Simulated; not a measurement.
Consider the formal exchange of groups at the Si–Ge bond: `O[SiH](S)[GeH3]` + `C=O` → `O=C[SiH](O)S` + GeH₄.

Computed with an electronic-structure code on PBE0-D4/def2-TZVP structures; ΔE is electronic, products minus reactants. CCSD(T)/CBS is the MP2 limit (def2-TZVPP, def2-QZVPP) plus CCSD(T) − MP2 in def2-TZVPP, frozen cores. This one scheme is used for every species. DFT in def2-TZVPP. B3LYP here is the variant with VWN-RPA as its local correlation; programs differ in this. For Ge outer-core shells are correlated without core-valence functions, which leaves a few kJ/mol of doubt a bond. Scalar relativity is left out up to krypton. One conformer a species, not always the lowest.

`O[SiH](S)[GeH3]`:

Z-matrix (Å, degrees):
```
Si
S 1 2.125
Ge 1 2.383 2 110.6
O 1 1.649 2 109.2 3 -122.2
H 1 1.487 2 103.2 3 119.0
H 2 1.344 1 94.8 3 51.8
H 3 1.536 1 110.8 2 70.8
H 3 1.539 1 109.8 2 -49.3
H 3 1.542 1 111.3 2 -168.6
H 4 0.959 1 117.4 2 162.1
```

`C=O`:

Cartesian coordinates in Å:
```
C -0.003 0.003 0.003
O 0.647 -0.746 -0.665
H -0.567 0.848 -0.441
H -0.078 -0.105 1.104
```

`O=C[SiH](O)S`:

Cartesian coordinates in Å:
```
O -1.950 -0.074 -0.667
C -1.303 0.114 0.338
Si 0.577 0.462 0.142
O 0.765 0.586 -1.475
S 1.670 -1.108 1.067
H -1.799 0.042 1.332
H 1.016 1.682 0.856
H -0.047 0.377 -1.953
H 1.071 -2.081 0.358
```

GeH₄:

```xyz
5

Ge    0.000    0.000    0.000
H    -0.417    1.380   -0.526
H    -1.187   -0.653    0.719
H     1.168    0.159    0.982
H     0.436   -0.885   -1.175
```

```csv
level,ΔE (kJ/mol),difference from CCSD(T)/CBS
PBE-D4,17.3,0.9
r2SCAN-D4,12.8,-3.6
PBE0-D4,18.8,2.4
B3LYP-D4,14.1,-2.3
ωB97X-V,12.4,-4.0
ωB97M-V,10.6,-5.8
B2PLYP,12.5,-3.9
PBE,16.3,-0.1
r2SCAN,12.5,-3.9
PBE0,17.7,1.3
B3LYP,12.3,-4.1
HF/def2-TZVPP,10.6,-5.8
MP2/def2-TZVPP,15.3,-1.1
SCS-MP2/def2-TZVPP,13.5,-2.9
CCSD/def2-TZVPP,15.3,-1.1
CCSD(T)/def2-TZVPP,14.6,-1.8
HF/def2-QZVPP,9.8,-6.6
MP2/def2-QZVPP,16.0,-0.4
SCS-MP2/def2-QZVPP,13.8,-2.6
HF/CBS(def2),9.7,-6.7
MP2/CBS(def2),17.1,0.7
CCSD/CBS(def2),17.2,0.8
CCSD(T)/CBS,16.4,0
```

Largest T1 diagnostic among the species: 0.015.

In def2-TZVPP, CCSD(T) changes the Hartree–Fock value by +4.0 kJ/mol (the triples alone add −0.7 kJ/mol) and MP2 changes it by +4.7 kJ/mol.

CCSD(T)/CBS has its own doubt, a few kJ/mol and more with outer-core shells, so smaller differences from it don't rank the levels.

Wall-clock times of runs on species here (4 to 10 atoms): PBE-D4/def2-TZVPP single point (4 runs), 0.4 to 2.2 s each on 2 to 4 threads; B97M-V/def2-TZVPP single point (2 runs), 1.1 to 2.3 s each on 2 threads; r2SCAN-D4/def2-TZVPP single point (4 runs), 0.75 to 4.3 s each on 2 to 4 threads; PBE0-D4/def2-TZVP vibrational analysis (2 runs), 4 to 17 s each on 2 threads; MP2/def2-QZVPP single point (2 runs), 18 to 19 s each on 4 threads; CCSD(T)/def2-TZVPP single point (4 runs), 1 s to 2.2 min each on 2 to 4 threads. They ran on Arm Neoverse V2 or Intel Xeon Platinum 8488C (where recorded). Some hosts were shared, so the times are rough. The program was a development build.
